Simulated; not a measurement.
Gas-phase electronic energies from the program, PBE0-D4/def2-TZVP geometries. CBS: MP2 limit from def2 TZ/QZ plus the TZ coupled-cluster correction, frozen cores. DFT in def2-TZVPP. B3LYP here is the variant with VWN-RPA as its local correlation; programs differ in this.

Reaction (cleavage of the Si–B bond): `[SiH3]B1C[SiH]1[SiH3]` + `[SiH3]C1=CN1` → `[SiH3]C1=CN1[SiH3]` + `[SiH3][SiH]1BC1`

(1) Is it downhill or uphill in electronic energy at CCSD(T)/CBS, and by how much? (An estimate is asked.)

(2) What do these levels give: r2SCAN-D4, ωB97X-V, ωB97M-V, PBE, B3LYP, HF/def2-TZVPP, CCSD/def2-TZVPP, CCSD(T)/def2-TZVPP, HF/def2-QZVPP, HF/CBS(def2), MP2/CBS(def2), CCSD/CBS(def2)? (An estimate is asked.)

Largest T1 diagnostic among the species: 0.015.

Answers

(1) The program gave: Downhill: ΔE = -20.9 kJ/mol.

(2) The calculation gave: r2SCAN-D4 -19.0, ωB97X-V -19.5, ωB97M-V -23.9, PBE -8.6, B3LYP -22.8, HF/def2-TZVPP -31.6, CCSD/def2-TZVPP -19.0, CCSD(T)/def2-TZVPP -18.8, HF/def2-QZVPP -33.2, HF/CBS(def2) -33.4, MP2/CBS(def2) -29.0, CCSD/CBS(def2) -21.1 kJ/mol.

In def2-TZVPP, CCSD(T) changes the Hartree–Fock value by +12.8 kJ/mol (the triples alone add +0.2 kJ/mol) and MP2 changes it by +4.7 kJ/mol.

Wall-clock times of runs on species here (9 to 14 atoms): PBE0-D4/def2-TZVPP single point (4 runs), 3 to 4.1 s each; CCSD(T)/def2-TZVPP single point (4 runs), 73 s to 13 min each. They ran on 2 to 4 threads of Arm Neoverse V1 or Arm Neoverse V2. The hosts were shared with other jobs. The program was a development build.
